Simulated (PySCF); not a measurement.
From results back to the method.

(Me2Al-mu-SeMe)2, C6H18Al2Se2.
Bonds: Al1–C2, Al1–C3, Al1–Se4, Al1–Se9, Se4–C5, Se4–Al6, Al6–C7, Al6–C8, Al6–Se9, Se9–C10. Hydrogens: H11, H12, H13 on C2; H14, H15, H16 on C3; H17, H18, H19 on C5; H20, H21, H22 on C7; H23, H24, H25 on C8; H26, H27, H28 on C10.

The closed-shell ground state was solved 3 times with PySCF (density fitting, gas phase), always in the pcSseg-1 (pcSseg-2 on Al) basis (360 functions), with these functionals: B3LYP, PBE and PBE0. The structure is a single PBE0-D3(BJ)/def2-SVP conformer in the gas phase; no vibrational or solvent corrections. Relativistic effects, spin–orbit coupling among them, are left out although an element past zinc is present.

| row | total energy (Eh) | HOMO (eV) | LUMO (eV) | dipole (D) |
| --- | --- | --- | --- | --- |
| P | -5525.7648 | -6.02 | -1.30 | 2.74 |
| Q | -5525.9986 | -7.18 | -0.48 | 2.91 |
| R | -5527.2296 | -6.96 | -0.66 | 2.80 |

Task: Which functional belongs to which row?

Result: P = PBE, Q = PBE0, R = B3LYP. By rising HOMO–LUMO gap: PBE (GGA) 4.72 eV; B3LYP (global hybrid, 20 % exact exchange) 6.30 eV; PBE0 (global hybrid, 25 % exact exchange) 6.70 eV. Total energies of different functionals aren't bounds to one another; each is stationary for its own functional.

Wall times with 28 atoms in the input: B3LYP/pcSseg-1 Al:pcSseg-2 NMR shielding, 75 s; PBE/pcSseg-1 Al:pcSseg-2 NMR shielding, 84 s; PBE0/pcSseg-1 Al:pcSseg-2 NMR shielding, 87 s. They ran on 2 threads of Intel Xeon 6975P-C. The times give a sense of scale, and aren't a controlled comparison. The hosts were shared with other jobs.
